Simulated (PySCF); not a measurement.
# Removing an electron from (H2Ga-mu-OMe)2

(H2Ga-mu-OMe)2, C₂H₁₀Ga₂O₂.
Cartesian coordinates in Å at the PBE0-D3(BJ)/def2-SVP level; atoms count from 1:
```
atom  x, y, z in Å
Ga1   -0.2276    1.3640    0.5631
H2    -1.7210    1.8416    0.5314
H3     1.0200    2.1462    1.0983
O4    -0.2462   -0.5061    1.1418
C5    -1.2003   -1.0211    2.0399
Ga6    0.1855   -1.3684   -0.5606
H7     1.6434   -1.9432   -0.5834
H8    -1.1281   -2.0535   -1.0741
O9     0.3028    0.5026   -1.1056
C10    1.2326    1.0177   -2.0278
H11   -1.2207   -0.4169    2.9611
H12   -2.2153   -1.0260    1.6040
H13   -0.9374   -2.0527    2.3235
H14    1.7263    1.9174   -1.6235
H15    2.0180    0.2751   -2.2486
H16    0.7337    1.2895   -2.9729
```

Level: wB97X-D/def2-SVPD (PySCF). Frontier orbitals with their largest atomic shares (Löwdin; up to four atoms above 4 %):

```tsv
orbital	ε (eV)	main atoms
HOMO−3	-10.68	O4 22 %, O9 18 %, Ga6 12 %, Ga1 12 %
HOMO−2	-10.62	O4 32 %, O9 32 %, C5 9 %, C10 9 %
HOMO−1	-10.25	Ga6 21 %, Ga1 20 %, H8 14 %, H2 14 %
HOMO	-9.53	?
LUMO	1.17	Ga1 21 %, Ga6 20 %, O4 9 %, O9 9 %
LUMO+1	1.61	Ga1 34 %, Ga6 34 %
LUMO+2	2.00	Ga6 39 %, Ga1 38 %
```

**Question.** What vertical ionisation energy does ΔSCF give, and how far is −ε(HOMO) from it?

**Answer.** ΔSCF: 9.69 eV (935 kJ/mol; threshold wavelength 128 nm); ⟨S²⟩ of the doublet left behind is 0.758, against 0.75 for a pure doublet. −ε(HOMO) is 9.53 eV, 0.16 eV below it. For the exact functional −ε(HOMO) would equal the first vertical ionisation energy; wB97X-D (range-separated hybrid) comes within 0.16 eV of that here. Holes in the HOMO−1 and HOMO−2 were tried too where these lie within 1.2 eV of the HOMO; the lowest converged state counts.

**Question.** On which atoms does the HOMO lie?

**Answer.** O9 (oxygen bonded to C and 2 Ga) 16 %, O4 (oxygen bonded to C and 2 Ga) 16 %, Ga1 (gallium bonded to 2 O and 2 H) 12 %, Ga6 (gallium bonded to 2 O and 2 H) 12 %, so no atom holds as much as 40 %. The HOMO−1 lies 0.72 eV lower.

**Question.** Shift the occupied levels rigidly so that −ε(HOMO) equals the ΔSCF value. What binding energies result?

**Answer.** The shift is +0.16 eV: HOMO 9.69, HOMO−1 10.41, HOMO−2 10.78, HOMO−3 10.84 eV. A rigid shift is only a rough guide to the deeper ionisations.

**Question.** What total energies stand behind the ΔSCF value?

**Answer.** E(N) = -4081.84727 Eh and E(N − 1) = -4081.49130 Eh at the same geometry, 0.35597 Eh apart.

**Question.** What kinetic energy would electrons from this vertical process carry with 118.2 nm light (10.49 eV)?

**Answer.** 10.49 − 9.69 = 0.80 eV.

Isolated species at its PBE0-D3(BJ)/def2-SVP geometry (one conformer only). The calculation is non-relativistic, for gallium too.

The run behind these numbers computed excited states and ΔSCF ions as well. The run took 16 min of wall time (with the writing of density and orbital grids) on one thread of an Intel Xeon at 2.50 GHz, on a shared host, and the process peaked at 1.4 GiB of memory.

The pairwise dispersion term of wB97X-D wasn't added to the energies; at a given geometry it leaves orbitals and properties as they are.
